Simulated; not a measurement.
Reactions of C4H11Al, SMILES `C[CH2][AlH][CH2]C`.

Isolated molecules relaxed with PBE0-D4/def2-TZVP; ΔE leaves out vibrations. CCSD(T)/CBS adds triple-zeta CCSD(T) − MP2 to the extrapolated MP2 energy (def2 sets, frozen cores). This one scheme is used for every species, atoms too. DFT in def2-TZVPP. Open shells (•) are unrestricted, without spin–orbit coupling. Spin–orbit coupling would lower the free atoms: a little for Al, C. Elements past krypton have def2 core potentials. Bonds to Te are less sure, by a few kJ/mol each and by 10 to 20 or more in all where they break to atoms, as the def2 sets lack core-valence functions. One conformer a species, not always the lowest.

```csv
reaction,PBE0-D4 (kcal/mol),PBE-D4 (kcal/mol),CCSD/CBS(def2) (kcal/mol),CCSD(T)/CBS(def2) (kcal/mol)
`C[CH2][AlH][CH2]C` + `[NH2][AlH2]` → `CC[NH][AlH2]` + `C[CH2][AlH2]`,13.9,13.9,14.2,14.4
`C[CH2][AlH][CH2]C` + H₂Te → `C[CH2][AlH][TeH]` + `CC`,-36.4,-35.5,-36.5,-36.6
`C[CH2][AlH][CH2]C` + H₂ → `C[CH2][AlH2]` + `CC`,-8.4,-7.1,-9.4,-8.0
`C[CH2][AlH][CH2]C` + NH₃ → `C[CH2][AlH][CH2]N` + CH₄,7.9,7.4,8.6,8.6
`C[CH2][AlH][CH2]C` → Al• + 4 C• + 11 H•,1407.8,1418.8,1389.6,1404.0
```

Largest T1 diagnostic: 0.018, for Al•.

Wall-clock times of runs on species here (2 to 16 atoms): PBE0-D4/def2-TZVPP single point (11 runs), 0.05 to 4.6 s each; PBE0-D4/def2-TZVP vibrational analysis (10 runs), 0.15 s to 5 min each. They ran on 2 to 4 threads of various AMD EPYC and Arm Neoverse processors (where recorded). Some hosts were shared, so the times are rough. The program was a development build.
